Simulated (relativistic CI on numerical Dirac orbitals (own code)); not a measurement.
## Inner-shell lines of Kr³¹⁺

Method of calculation: Dirac-Coulomb-Breit CI, separate exchange-only KLI orbitals for each configuration, a model potential for QED, unscaled Slater integrals (own radial code, finite nucleus).

Configurations in the expansion: 1s2.2s2.2p, 1s.2s2.2p2, 1s.2s2.2p.3p, 1s2.2s.2p2, 1s.2s.2p3, 1s.2s.2p2.3p. Levels of other configurations are missing.

The table holds the strongest lines. The upper levels have an inner-shell vacancy. Auger decay, open to those above the ionisation limit, is not computed, and radiative decays to configurations outside the model are missing too. Absolute energies can be off by a few tenths of a per cent, so close lines can change order. LS names give the leading component, which can be well under half, for lower levels too. Brackets number the levels in order of energy.

```
   λ (Å)                      Upper                   Lower   A (s⁻¹)  gA (s⁻¹)
0.965254     1s.2s.2p3 4D°_7/2 [24]   1s2.2s.2p2 2D_5/2 [8]  2.78e+14  2.23e+15
0.963867     1s.2s2.2p2 4P_5/2 [13]  1s2.2s2.2p 2P°_3/2 [2]  4.01e+14  2.41e+15
0.963703     1s.2s.2p3 2D°_5/2 [31]  1s2.2s.2p2 2P_3/2 [10]  2.54e+14  1.52e+15
0.961491     1s.2s.2p3 2D°_5/2 [34]  1s2.2s.2p2 2P_3/2 [10]  4.44e+14  2.66e+15
0.960878     1s.2s.2p3 4S°_3/2 [23]   1s2.2s.2p2 4P_5/2 [5]  8.80e+14  3.52e+15
0.960423     1s.2s.2p3 4D°_7/2 [24]   1s2.2s.2p2 4P_5/2 [5]  6.57e+14  5.25e+15
0.960231     1s.2s.2p3 4D°_5/2 [22]   1s2.2s.2p2 4P_3/2 [4]  7.52e+14  4.51e+15
0.960215     1s.2s.2p3 2D°_5/2 [31]   1s2.2s.2p2 2D_5/2 [8]  8.73e+14  5.24e+15
0.959665     1s.2s.2p3 4P°_3/2 [28]   1s2.2s.2p2 2D_3/2 [6]  3.80e+14  1.52e+15
0.959557     1s.2s.2p3 4S°_3/2 [23]   1s2.2s.2p2 4P_3/2 [4]  7.90e+14  3.16e+15
0.959509     1s.2s.2p3 2P°_3/2 [35]   1s2.2s.2p2 2S_1/2 [9]  8.48e+14  3.39e+15
0.958997     1s.2s2.2p2 2D_5/2 [17]  1s2.2s2.2p 2P°_3/2 [2]  5.37e+14  3.22e+15
0.958975     1s.2s.2p3 4D°_3/2 [18]   1s2.2s.2p2 4P_1/2 [3]  1.25e+15  4.98e+15
0.958811     1s.2s.2p3 2S°_1/2 [30]   1s2.2s.2p2 2P_1/2 [7]  1.07e+15  2.14e+15
0.958699     1s.2s.2p3 2D°_3/2 [32]   1s2.2s.2p2 2P_1/2 [7]  6.02e+14  2.41e+15
0.958513     1s.2s.2p3 4S°_3/2 [29]   1s2.2s.2p2 2D_3/2 [6]  6.97e+14  2.79e+15
0.958117     1s.2s.2p3 2S°_1/2 [30]   1s2.2s.2p2 2D_3/2 [6]  1.33e+15  2.66e+15
0.958059     1s.2s2.2p2 2P_1/2 [14]  1s2.2s2.2p 2P°_1/2 [1]  1.74e+15  3.48e+15
0.958037     1s.2s.2p3 2D°_5/2 [31]   1s2.2s.2p2 2D_3/2 [6]  2.46e+14  1.48e+15
0.958019     1s.2s.2p3 2D°_5/2 [34]   1s2.2s.2p2 2D_5/2 [8]  8.89e+14  5.33e+15
0.958019     1s.2s.2p3 4D°_1/2 [20]   1s2.2s.2p2 4P_1/2 [3]  9.89e+14  1.98e+15
0.958005     1s.2s.2p3 2D°_3/2 [32]   1s2.2s.2p2 2D_3/2 [6]  8.44e+14  3.38e+15
0.957896     1s.2s.2p3 2D°_5/2 [27]   1s2.2s.2p2 4P_5/2 [5]  1.24e+15  7.41e+15
0.957708     1s.2s.2p3 2P°_1/2 [36]  1s2.2s.2p2 2P_3/2 [10]  2.17e+15  4.34e+15
0.957681     1s.2s.2p3 2P°_3/2 [37]  1s2.2s.2p2 2P_3/2 [10]  8.20e+14  3.28e+15
 0.95759     1s.2s2.2p2 2D_3/2 [15]  1s2.2s2.2p 2P°_1/2 [1]  1.23e+15  4.92e+15
0.957459     1s.2s.2p3 4D°_3/2 [25]   1s2.2s.2p2 4P_3/2 [4]  9.19e+14  3.68e+15
0.957257     1s.2s2.2p2 2P_3/2 [19]  1s2.2s2.2p 2P°_3/2 [2]  2.08e+15  8.34e+15
0.957053     1s.2s.2p3 4P°_3/2 [28]   1s2.2s.2p2 4P_5/2 [5]  6.93e+14  2.77e+15
0.956895     1s.2s.2p3 4P°_1/2 [26]   1s2.2s.2p2 4P_3/2 [4]  9.32e+14  1.86e+15
0.956205     1s.2s2.2p2 2S_1/2 [21]  1s2.2s2.2p 2P°_3/2 [2]  1.07e+15  2.14e+15
 0.95619     1s.2s.2p3 2P°_3/2 [35]   1s2.2s.2p2 2D_5/2 [8]  1.17e+15  4.69e+15
0.825146  1s.2s.2p2.3p 4D°_7/2 [73]   1s2.2s.2p2 4P_5/2 [5]  1.88e+14  1.50e+15
0.822671   1s.2s2.2p.3p 2D_3/2 [44]  1s2.2s2.2p 2P°_1/2 [1]  3.47e+14  1.39e+15
0.822571   1s.2s2.2p.3p 2D_5/2 [60]  1s2.2s2.2p 2P°_3/2 [2]  2.53e+14  1.52e+15
```

The run behind this needed 0.36 s on one thread (processor not recorded).
